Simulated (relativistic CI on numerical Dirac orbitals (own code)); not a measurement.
**Sensitivity of the levels of Hs66+ to α and to the nuclear radius**

Computed by Dirac-Coulomb-Breit CI, separate exchange-only KLI orbitals for each configuration, derivatives by finite differences, unscaled Slater integrals, QED left out (own radial code, finite nucleus).

CI space (outside the closed core [Ar] 3d10): 4s²4p⁶4d⁶, 4s²4p⁶4d⁵4f, 4s²4p⁴4d⁸, 4s4p⁶4d⁷, 4p⁶4d⁸, 4s²4p⁶4d⁵5s, 4s²4p⁶4d⁴5s², 4s4p⁶4d⁶5s. Levels of other configurations are missing.

With x = (α/α₀)² − 1 an excitation energy changes as ω = ω₀ + qx; K = 2q/ω₀ is the relative enhancement. Terms are leading LS components, so labels can repeat. The field-shift factor is F = δν/δ⟨r²⟩ for the transition from the lowest level.

Lowest level 4s²4p⁶4d⁶ ³F4.

```csv
Level,ω₀ (cm⁻¹),q (cm⁻¹),K,F (GHz/fm²)
4s²4p⁶4d⁶ ³P2,42115,5784,0.275,-5.46
4s²4p⁶4d⁶ ³P0,151125,17360,0.23,6.72
4s²4p⁶4d⁶ ⁵D3,999557,1.095e+06,2.19,233
4s²4p⁶4d⁶ ⁵D4,1002827,1.088e+06,2.17,235
4s²4p⁶4d⁶ ⁵D1,1024879,1.097e+06,2.14,234
4s²4p⁶4d⁶ ³G5,1051103,1.085e+06,2.06,237
4s²4p⁶4d⁶ ³H6,1054815,1.081e+06,2.05,240
4s²4p⁶4d⁶ ³F2,1085348,1.093e+06,2.01,228
4s²4p⁶4d⁶ ³D3,1096834,1.092e+06,1.99,236
4s²4p⁶4d⁶ ³P0,1138305,1.091e+06,1.92,235
4s²4p⁶4d⁶ ³P1,1173816,1.1e+06,1.87,237
4s²4p⁶4d⁶ ¹G4,1177004,1.094e+06,1.86,242
4s²4p⁶4d⁶ ³F3,1182019,1.093e+06,1.85,239
```

At this charge energies of transitions that change n are usually good to better than 1 %, and those within a shell (Δn = 0) to a few per cent.
